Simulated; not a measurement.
Neutral francium inside a hard spherical wall (all orbitals vanish at R), configuration held at [Rn] 7s1 and not refilled when levels cross. Calculated with a radial shooting solver on a logarithmic mesh with Libxc functionals: scalar-relativistic Kohn-Sham, PBE, spin-polarised, spherical densities, point nucleus; open shells are filled with parallel spins first (spin-orbit coupling, left out, can overturn this in heavy ions). Eigenvalues in eV for spin up, with the zero of energy where the potential of the charges vanishes at infinity; a dash marks a level that is unbound or too diffuse for the functional's potential to be trusted. A positive occupied level is held by the wall or, in an anion where self-interaction has pushed it up, behind a barrier. The pressure on the wall is -dE/dV.

R (bohr),E (hartree),kinetic (hartree),e(5d),e(6s),e(6p),e(7s),"e(7p, empty)","e(6d, empty)",pressure (GPa)
free,-24258.6047,27953.893,-57.583,-28.429,-12.216,-2.356,-0.725,-0.359,0
20,-24258.6047,27953.893,-57.582,-28.428,-12.215,-2.355,-0.715,-0.350,< 0.0001
12,-24258.6030,27953.907,-57.452,-28.300,-12.092,-2.248,-0.302,-0.107,0.0200
10,-24258.5977,27953.938,-57.233,-28.084,-11.889,-2.005,0.324,0.218,0.114
8,-24258.5762,27954.039,-56.743,-27.609,-11.451,-1.214,2.033,0.993,0.744
7,-24258.5452,27954.174,-56.274,-27.170,-11.054,-0.214,3.958,1.783,2.17
5,-24258.2554,27955.476,-53.358,-24.685,-8.711,7.071,15.697,6.392,34.4
4,-24257.4760,27958.876,-48.089,-20.451,-4.074,21.491,35.506,14.528,214
2.5,-24247.2438,27997.158,-18.723,10.976,36.766,133.85,169.33,76.595,7890

Run times: 9 timed runs behind this took 0.4 to 0.47 s of wall time each (median 0.43 s), on one thread of Arm Neoverse N1. The hosts were shared with other jobs.
